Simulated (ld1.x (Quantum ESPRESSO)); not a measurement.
fermium: PAW pseudisation with BLYP, scalar-relativistic reference atom.

| Property | Result |
| --- | --- |
| Element | Fm |
| Generator | ld1.x (Quantum ESPRESSO) 7.5 |
| Type | PAW |
| Functional | BLYP |
| Relativity | scalar-relativistic |
| Frozen core | [Xe] 4f14 5d10 5f11 |
| Valence charge | 11 |
| Reference configuration | 6s2 6p6 6d1 7s1 7p1 |
| Partial waves | 6s (bound): rcut 1.60, rcutus 1.95 bohr; 7s (bound): rcut 1.60, rcutus 1.95 bohr; 6p (bound): rcut 2.85, rcutus 3.00 bohr; 7p (bound): rcut 2.85, rcutus 3.00 bohr; 6d (bound): rcut 3.15, rcutus 4.25 bohr; 6d channel at 0.1 Ry: rcut 3.15, rcutus 4.25 bohr |
| Local potential | all-electron potential smoothed inside 2.85 bohr (lloc = -2) |
| Core correction | a·sin(br)/r model core, default radius (ld1.x builds one for every PAW set, though the input has nlcc=.false.) |
| Augmentation charge | BESSEL, radius 1.50 bohr |

All-electron outer shells of the reference configuration (BLYP, scalar-relativistic, ld1.x):

```json
{"shell": "5d", "level (eV)": "-143.63", "outermost node (bohr)": "0.37", "outermost maximum (bohr)": "0.68"}
{"shell": "6s", "level (eV)": "-65.84", "outermost node (bohr)": "0.66", "outermost maximum (bohr)": "1.13"}
{"shell": "6p", "level (eV)": "-29.70", "outermost node (bohr)": "0.76", "outermost maximum (bohr)": "1.38"}
{"shell": "5f", "level (eV)": "-11.18", "outermost node (bohr)": "0.37", "outermost maximum (bohr)": "0.82"}
{"shell": "7s", "level (eV)": "-5.88", "outermost node (bohr)": "1.48", "outermost maximum (bohr)": "2.95"}
{"shell": "6d", "level (eV)": "-2.77", "outermost node (bohr)": "0.90", "outermost maximum (bohr)": "2.13"}
{"shell": "7p", "level (eV)": "-1.69", "outermost node (bohr)": "1.93", "outermost maximum (bohr)": "4.46"}
```

Problem. Estimate the cutoffs (Ry, on a coarse ladder) from which the occupation-weighted sum of valence levels, in a spherical-Bessel basis at the reference potential, stays within 10 and 1 mRy of its value at 400 Ry.

Solution. 18 Ry and 30 Ry.

Problem. What does a ghost test show?

Solution. No extra level below or beside the all-electron valence levels (s, p, d, f tested).

Problem. Is the overlap operator S = 1 + Σ q|β⟩⟨β| positive definite (Bessel basis up to 400 Ry)?

Solution. Yes: its lowest eigenvalue is 0.08 (p channel).

Problem. Which valence shell sets the plane-wave cutoff?

Solution. 7s: its level needs 25 Ry to come within 1 mRy, against 18 Ry for 6s.

Its largest configuration-test error is +9.3 meV (6s2 6p6 6d1 7s2 7p0). Test run stopped at test 5 of 7 (negative rho), 1 before it not solved. Not counted: 6s2 6p6 6d1 7s0 7p0 (solver errors, printed error -570 eV).

Run time: the run behind this needed 5.1 s of wall time on one thread (processor not recorded).
